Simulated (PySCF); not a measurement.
Species: C3H10GeO2Si.
Atom-mapped SMILES: `[CH3:1][O:2][C:3](=[O:4])[SiH2:5][CH2:6][GeH3:7]` (hydrogens: H8, H9, H10 on C1; H11, H12 on Si5; H13, H14 on C6; H15, H16, H17 on Ge7)

Geometry (PBE0-D3(BJ)/def2-SVP, Å), atoms numbered from 1 in this order:
```
atom  x, y, z in Å
C1     2.4669    0.7453    0.9200
O2     1.2162    0.4011    0.3391
C3     1.2521   -0.1756   -0.8761
O4     2.2759   -0.3914   -1.4694
Si5   -0.5184   -0.6426   -1.4808
C6    -1.8078    0.5069   -0.7612
Ge7   -1.8564    0.6415    1.2006
H8     3.0044    1.4660    0.2863
H9     2.2404    1.1903    1.8956
H10    3.0977   -0.1473    1.0430
H11   -0.7476   -2.0484   -1.0270
H12   -0.4833   -0.6038   -2.9714
H13   -2.8006    0.1617   -1.0953
H14   -1.6698    1.5202   -1.1722
H15   -0.9485    1.7758    1.6998
H16   -1.4320   -0.6906    1.8463
H17   -3.3058    0.9516    1.6327
```

All values: PBE0/pcSseg-1 and CAM-B3LYP/def2-SVPD (PySCF, non-relativistic), on one gas-phase PBE0-D3(BJ)/def2-SVP geometry that isn't relaxed in the solvent. The solvent is an IEF-PCM continuum (Bondi radii, 1.10 Å for H, scaled by 1.2). The model holds no explicit solvent molecules, cavitation or dispersion. Spin–orbit coupling is left out although an atom past zinc is present.

Gas phase at PBE0/pcSseg-1: HOMO -7.68 eV, LUMO -0.49 eV, dipole 1.88 D.

Problem. What does the continuum do to the energy, the frontier levels and the dipole at PBE0/pcSseg-1 in tetrahydrofuran and acetonitrile?

Solution. 
```tsv
solvent	ε	E(solvent) − E(gas) (kcal/mol)	polarisation term (kcal/mol)	distortion of the solute (kcal/mol)	HOMO (eV)	LUMO (eV)	dipole (D)
tetrahydrofuran	7.426	-3.85	-4.32	0.47	-7.78	-0.51	2.34
acetonitrile	35.69	-4.60	-5.29	0.69	-7.81	-0.52	2.45
```

The polarisation term is half the interaction of the solute with the surface charges that it induces; the rest is the cost of distorting the solute's density. The sum is the electrostatic part of solvation alone. From tetrahydrofuran to acetonitrile the lowering changes by a factor 1.20, Onsager's factor (ε − 1)/(2ε + 1) by 1.18 and ε itself by 4.8.

Problem. Which radius a makes the point-dipole formula ΔE = −[(ε − 1)/(2ε + 1)]·μ²/a³ give the value in acetonitrile, with the gas-phase dipole?

Solution. μ = 0.740 au and |ΔE| = 0.00733 Eh give a = 1.74 Å; the farthest nucleus lies 3.75 Å from the centroid of the nuclei, so such a sphere wouldn't even hold the nuclei. The formula assumes a rigid point dipole at the centre of a sphere.

Problem. Give the dipole vector in the frame of the coordinates (D, pointing from negative to positive charge), gas and acetonitrile.

Solution. Gas (-0.99, 1.06, 1.20), solvent (-1.45, 1.35, 1.44). Its length changes by +30 % and its direction by 5°.

Problem. Which Hirshfeld charges (PBE0/pcSseg-1) respond most in acetonitrile (means over atoms taken as equivalent)?

Solution. 
| atoms | environment | gas (e) | solvent (e) | change |
| --- | --- | --- | --- | --- |
| O4 | carbonyl oxygen | -0.252 | -0.287 | -0.035 |
| H13/H14 | methylene hydrogen | +0.044 | +0.051 | +0.007 |
| H8/H9/H10 | methyl hydrogen | +0.050 | +0.055 | +0.005 |
| C6 | sp3 carbon bound to silicon | -0.240 | -0.236 | +0.004 |
| C3 | carbonyl carbon | +0.118 | +0.122 | +0.004 |
| O2 | oxygen singly bound to a carbonyl carbon | -0.089 | -0.086 | +0.003 |

Problem. How do the nuclear quadrupole coupling constants eQVzz/h respond in acetonitrile?

Solution. 
```csv
nucleus,Q (barn),gas (MHz),solvent (MHz),η gas,η solvent
17O at O2,-0.0256,-10.13,-9.89,0.35,0.33
17O at O4,-0.0256,9.57,9.35,0.32,0.24
73Ge at Ge7,-0.196,-13.50,-10.67,0.40,0.50
```

Gas phase at CAM-B3LYP/def2-SVPD: HOMO -9.19 eV, LUMO 0.46 eV, dipole 2.03 D.

Problem. What does the continuum do to the energy, the frontier levels and the dipole at CAM-B3LYP/def2-SVPD in acetonitrile?

Solution. 
```
     solvent      ε  E(solvent) − E(gas) (kcal/mol)  polarisation term (kcal/mol)  distortion of the solute (kcal/mol)  HOMO (eV)  LUMO (eV)  dipole (D)
acetonitrile  35.69                           -4.84                         -5.72                                 0.88      -9.31       0.48        2.74
```

Problem. How does the static polarisability (CAM-B3LYP/def2-SVPD, frozen core, with the continuum's full static response) change?

Solution. 
| medium | isotropic (au) | principal values (au) | ⟨r²⟩ of the electrons (bohr²) |
| --- | --- | --- | --- |
| gas | 101.5 | 83.5, 106.8, 114.1 | 1724.8 |
| acetonitrile | 137.1 | 118.9, 140.1, 152.2 | 1725.7 |

The isotropic value in acetonitrile is 1.35 times the gas-phase one; no cavity-field correction is applied. ⟨r²⟩ is taken about the centre of nuclear charge.

On one thread, Arm Neoverse V2 (aarch64), no GPU, shared host with 192 logical CPUs at a one-minute load of 75, this took 35 s and 1.3 GiB of memory at its peak. This is the whole shielding run at PBE0/pcSseg-1 in acetonitrile, SCF included.
